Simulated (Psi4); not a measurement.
C4H10Zn (SMILES C[CH2][Zn][CH2]C), singlet, geometry from GFN2-xTB (such geometries of metal compounds can be far from the true shape). Base run: Psi4 with HF/STO-3G.

Psi4 was given this input:
```
memory 2 GB

molecule {
0 1
  Zn   -0.30746635    0.04716029    0.62768990
  C     1.31390756   -1.19685824    0.96147938
  C     1.90057200   -1.54116347   -0.40799597
  H     1.05371279   -2.12216509    1.47556822
  H     2.08550385   -0.71498622    1.56321157
  H     2.21105267   -0.64433962   -0.94464031
  H     1.17887263   -2.07575537   -1.02592346
  H     2.77961763   -2.18124983   -0.30053390
  C    -1.48661245    1.23677694   -0.58987469
  C    -0.76352145    1.35347508   -1.93213218
  H    -1.64678273    2.23759983   -0.18841351
  H    -2.47552791    0.80937270   -0.75924929
  H    -0.62076556    0.37589875   -2.39316623
  H     0.21393698    1.82253568   -1.81723591
  H    -1.34170370    1.96489878   -2.62917367
}

set basis sto-3g
set stability_analysis check
set scf_type pk

energy('scf')
print_variables()
```

The bond that is stretched is that between atoms 15 and 10. A test that says stable can miss a lower solution.

Each row names what was changed in the base input (with any setting that the change needs).

```csv
change,ΔE vs base (eV),<S^2>,outcome
base,0.00,0.000,converged
stability_analysis = follow; reference = uhf,-,-,not converged
bond × 1.25,3.47,0.000,converged
stability_analysis = follow; reference = uhf; bond × 1.25,-,-,not converged
bond × 1.5,3.26,0.000,converged
stability_analysis = follow; reference = uhf; bond × 1.5,-,-,not converged
bond × 1.8,5.77,0.000,converged
stability_analysis = follow; reference = uhf; bond × 1.8,-,-,not converged
bond × 2.2,8.39,0.000,converged
stability_analysis = follow; reference = uhf; bond × 2.2,-,-,not converged
bond × 3.0,11.09,0.000,converged
stability_analysis = follow; reference = uhf; bond × 3.0,-,-,not converged
```

Psi4 reported an instability in these rows: stability_analysis = follow; reference = uhf; stability_analysis = follow; reference = uhf; bond × 1.25; stability_analysis = follow; reference = uhf; bond × 1.5; stability_analysis = follow; reference = uhf; bond × 1.8; stability_analysis = follow; reference = uhf; bond × 2.2; stability_analysis = follow; reference = uhf; bond × 3.0 (restricted rows aren't judged here).

Where a bond breaks into two radicals, a solution with restricted orbitals usually stops being the lowest and lies too high; an unrestricted one lies lower at the price of spin contamination, which <S^2> shows.
